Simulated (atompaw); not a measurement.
Building the PAW (atompaw) potential for silicon (Si) (PBE, scalar-relativistic).

atompaw 4.2.0.5 was run on this input:

```
Si 14
GGA-PBE scalarrelativistic loggrid 1500 logderivrange -3 5 201
3 3 0 0 0 0
3 1 2
0 0 0
c
c
v
c
v
1
2.00 1.85 1.75 1.90
y
-0.25
n
y
4.45
n
bloechl sinc
2 -0.5 troulliermartins
PWSCFOUT
UPFDX 0.0125d0 UPFXMIN -7.d0 UPFZMESH 14.d0
END
```

Command:

```bash
atompaw < Si.input > Si.log
```

Resulting log (summary file):

```
[... start of the log left out ...]
   3  1      2.0000000E+00 -2.9996295E-01

 Total energy
   Total                    :     -579.67368138938764
   Valence                  :      -46.32758577969085

 PAW parameters:
       lmax =            1
         rc =    2.0030104888169538
        irc =         1034
   rc_shape =    1.8505922766676679
    rc_vloc =    1.7508523367951270
    rc_core =    1.9101163967929535
   Vloc: Norm-conserving Troullier-Martins with l= 2;e=  -5.0000E-01
   Projector type: Bloechl + Gram-Schmidt ortho.
   Sinc^2 compensation charge shape zeroed at   1.8506E+00

 Number of basis functions     4
 No.   n  nodes  l      Energy         Cp coeff         Occ
  1    3    2    0   -0.7947292E+00 -0.1187270E+02  0.2000000E+01
  2  999    3    0   -0.2500000E+00  0.4258661E+01  0.0000000E+00
  3    3    1    1   -0.2999630E+00 -0.8076126E+01  0.2000000E+01
  4  999    2    1    0.4450000E+01 -0.1126437E+02  0.0000000E+00

 Eigenvalues of overlap operator (in the basis of projectors):
    1       -6.66109769E-03
    2        1.32577815E-01
    3        1.44976176E+00
    4        5.64384422E+00

The overlap operator has at least one negative eigenvalue!
It might be not positive definite...
Program is stopping.
This probably means that your projectors are too similar
or that your PAW basis is incomplete.
Advice: try to change your input parameters (f.i. : reference energies).
```

The run stopped because the overlap operator built from these waves and projectors is not positive definite.

The run took about 1.6 s on one core of a shared server CPU.
